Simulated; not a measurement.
Reactions of CH₇BGeO, SMILES `B[CH](O)[GeH3]`.

Gas-phase electronic energies from the program, PBE0-D4/def2-TZVP geometries. CCSD(T)/CBS adds triple-zeta CCSD(T) − MP2 to the extrapolated MP2 energy (def2 sets, frozen cores). This one scheme is used for every species. Double bonds are as drawn, so ΔE can hold a change between cis and trans. Functionals use def2-TZVPP. B3LYP here is the variant with VWN-RPA as its local correlation; programs differ in this. For Ge outer-core shells are correlated without core-valence functions, which leaves a few kJ/mol of doubt a bond. Scalar relativity is left out up to krypton. One conformer a species, not always the lowest. Close contacts that the SMILES don't draw, and that count in the energies: O···B 1.68 Å in `BCO`.

| reaction | B3LYP-D4 (kcal/mol) | CCSD(T)/CBS(def2) (kcal/mol) |
| --- | --- | --- |
| `B[CH](O)[GeH3]` + `CO[SiH2]N` → `BN[SiH2]OC` + `O[CH2][GeH3]` | -26.0 | -26.2 |
| `B[CH](O)[GeH3]` + `O[SiH2]S` → `O[SiH2][S][GeH3]` + `BCO` | -11.0 | -12.3 |
| `B[CH](O)[GeH3]` + `C/C=C(\O)[SiH3]` → `B/C(O)=C/C` + `O[CH]([SiH3])[GeH3]` | -2.7 | -2.9 |
| `B[CH](O)[GeH3]` + SiH₄ → `BC(O)[SiH3]` + GeH₄ | -0.6 | -0.3 |
| `B[CH](O)[GeH3]` + `N=C=N` → `BN=C=N` + `O[CH2][GeH3]` | -23.4 | -21.7 |
| `B[CH](O)[GeH3]` + H₂ → `B[CH2][GeH3]` + H₂O | -29.1 | -32.4 |
| `B[CH](O)[GeH3]` + NH₃ → `[NH2][GeH3]` + `BCO` | 1.5 | 0.4 |

Largest T1 diagnostic: 0.017, for `N=C=N`.

Wall-clock times of runs on species here (2 to 13 atoms): PBE0-D4/def2-TZVPP single point (20 runs), 0.05 to 6.5 s each; PBE0-D4/def2-TZVP vibrational analysis (14 runs), 0.15 s to 3.1 min each. They ran on 2 to 4 threads of various AMD EPYC, Arm Neoverse and Intel Xeon processors (where recorded). Some hosts were shared, so the times are rough. The program was a development build.
